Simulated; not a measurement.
Reactions of CH6BFGe, SMILES `C[BH][GeH2][F]`.

Gas-phase electronic energies from the program, PBE0-D4/def2-TZVP geometries. CCSD(T)/CBS is the MP2 limit (def2-TZVPP, def2-QZVPP) plus CCSD(T) − MP2 in def2-TZVPP, frozen cores. This one scheme is used for every species. def2 core potentials past Kr. For Ge, I outer-core shells are correlated without core-valence functions, which leaves a few kJ/mol of doubt a bond. Scalar relativity is left out up to krypton. Each species was taken in one conformer, which may not be the lowest.

Problem. Order these by ΔE at CCSD(T)/CBS, lowest first. (Estimate.)
A. `C[BH][GeH2][F]` + `[CH3][GeH3]` → `[F][GeH2][CH2][GeH3]` + `BC`
B. `C[BH][GeH2][F]` + `CB[SiH3]` → `[F][GeH3]` + `CB[SiH2]BC`
C. `C[BH][GeH2][F]` + `N=C[SiH2]N` → `C[BH][GeH3]` + `N=C[SiH](N)F`
D. `C[BH][GeH2][F]` + HI → `CBI` + `[F][GeH3]`
E. `C[BH][GeH2][F]` + `B[CH2][GeH3]` → `[F][GeH2][CH2][GeH3]` + `BBC`
F. `C[BH][GeH2][F]` + `NB(O)F` → `COB(N)F` + `[BH2][GeH2][F]`

Solution. C (-107.6 kJ/mol), D (-87.2 kJ/mol), A (-6.1 kJ/mol), B (+7.9 kJ/mol), E (+24.1 kJ/mol), F (+101.7 kJ/mol).

Largest T1 diagnostic: 0.013, for `CB[SiH2]BC`.

Wall-clock times of runs on species here (2 to 15 atoms): PBE0-D4/def2-TZVPP single point (17 runs), 0.35 to 6 s each; PBE0-D4/def2-TZVP vibrational analysis (13 runs), 3.6 s to 2.3 min each. They ran on 2 to 4 threads of various AMD EPYC and Arm Neoverse processors (where recorded). Some hosts were shared, so the times are rough. The program was a development build.
